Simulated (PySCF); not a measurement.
## Nuclear repulsion and electron count by hand

System: CH₃S (SMILES C[S-]), charge -1, singlet, at a GFN2-xTB geometry. Level: PySCF with MP2/cc-pVDZ. Sums are taken with unrounded values, so a last digit can differ.

Coordinates (Å):

```
atom         x         y         z
----  --------  --------  --------
C1    -0.03159   1.10849   0.00619
S2     0.01982  -0.69556  -0.00388
H3    -1.06837   1.46368  -0.03291
H4     0.43482   1.50121   0.91770
H5     0.50595   1.51316  -0.85978
```

Question: Work out the nuclear repulsion energy and the numbers of alpha and beta electrons.

Answer: In atomic units each pair adds Z_i Z_j / r_ij, with r in bohr (1 bohr = 0.529177 Å).
| pair | r (Å) | r (bohr) | Z_i Z_j | term (Eh) |
|---|---|---|---|---|
| C1-S2 | 1.8048 | 3.4106 | 96 | 28.1474 |
| C1-H3 | 1.0966 | 2.0723 | 6 | 2.8953 |
| C1-H4 | 1.0966 | 2.0723 | 6 | 2.8953 |
| C1-H5 | 1.0966 | 2.0723 | 6 | 2.8953 |
| S2-H3 | 2.4181 | 4.5696 | 16 | 3.5014 |
| S2-H4 | 2.4181 | 4.5696 | 16 | 3.5014 |
| S2-H5 | 2.4181 | 4.5696 | 16 | 3.5014 |
| H3-H4 | 1.7789 | 3.3617 | 1 | 0.2975 |
| H3-H5 | 1.7789 | 3.3617 | 1 | 0.2975 |
| H4-H5 | 1.7789 | 3.3617 | 1 | 0.2975 |
The sum is 48.2298 Eh; PySCF gives 48.2298 Eh. The atomic numbers add up to 25, so at charge -1 there are 26 electrons; multiplicity 1 means 0 unpaired, so 13 alpha and 13 beta.
